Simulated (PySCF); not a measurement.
Compound: 1-propylpiperidine, C8H17N.
Numbering: `[CH3:1][CH2:2][CH2:3][N:4]1[CH2:5][CH2:6][CH2:7][CH2:8][CH2:9]1` (hydrogens: H10, H11, H12 on C1; H13, H14 on C2; H15, H16 on C3; H17, H18 on C5; H19, H20 on C6; H21, H22 on C7; H23, H24 on C8; H25, H26 on C9)

Level of theory: PBE0-D3(BJ)/def2-SVP geometry optimisation, gas phase in PySCF.

Problem. List the bond lengths, angles and torsions at this level.

Solution. 
| bond | length (Å) | order |
| --- | --- | --- |
| C1–C2 | 1.520 | single |
| C2–C3 | 1.523 | single |
| C3–N4 | 1.446 | single |
| N4–C5, N4–C9 | 1.448 | single |
| C5–C6, C8–C9 | 1.521 | single |
| C6–C7, C7–C8 | 1.523 | single |
| C1–H10, C1–H11, C1–H12 | 1.101 | single |
| C2–H13, C2–H14 | 1.102 | single |
| C3–H15 | 1.117 | single |
| C3–H16 | 1.103 | single |
| C5–H17, C9–H26 | 1.101 | single |
| C5–H18, C9–H25 | 1.118 | single |
| C6–H19 and 3 like bonds | 1.102 | single |
| C7–H21, C7–H22 | 1.103 | single |

Bonds in one row agree within 0.01 Å and their mean is given. Orders are formal, as drawn. A selection of angles:
| angle | degrees |
| --- | --- |
| C1–C2–C3 | 112.4 |
| C2–C3–N4 | 114.2 |
| C3–N4–C5 | 112.5 |
| C5–N4–C9 | 111.6 |
| N4–C5–C6 | 111.5 |
| C5–C6–C7 | 110.8 |
| C6–C7–C8 | 109.9 |

Dihedral angles: C1–C2–C3–N4 -173° (antiperiplanar); C2–C3–N4–C5 162° (antiperiplanar); C3–N4–C5–C6 -172° (antiperiplanar); N4–C5–C6–C7 -56° (synclinal); C5–C6–C7–C8 53° (synclinal); C6–C7–C8–C9 -53° (synclinal); C7–C8–C9–N4 56° (synclinal); C3–N4–C9–C8 173° (antiperiplanar). The mirror-image conformer, all signs reversed, is as good.

All 3 C–N bonds measure 1.446 to 1.449 Å. N4 (tertiary amine nitrogen) is pyramidal (angles 113.4°, 112.5° and 111.6°, sum 337.5°, 0.40 Å off the plane of its three neighbours). All 6 C–C bonds measure 1.520 to 1.523 Å. Of the pairs four or more bonds apart, H13···H26 is among the closest relative to their van der Waals radii: 2.11 Å, 88 % of the sum of Bondi's values. The 6-membered ring N4–C5–C6–C7–C8–C9 has internal angles of 109.9° to 111.6° (sum 666°, against 720° for a flat polygon); it is puckered, 0.23 Å rms from its mean plane, widest ring torsion 59°.

Point group: C1 (no symmetry element, even within 0.4 Å). PBE0-D3(BJ)/def2-SVP frequencies: not computed here. The numbers are those of one conformer.

Rough CPU time on one thread of a shared machine: about 5 min. That covers the optimisation of the geometry.

The PBE0-D3(BJ)/def2-SVP geometry optimisation behind this (26 atoms in its input) took 5.9 min of wall time on one thread (processor not recorded).
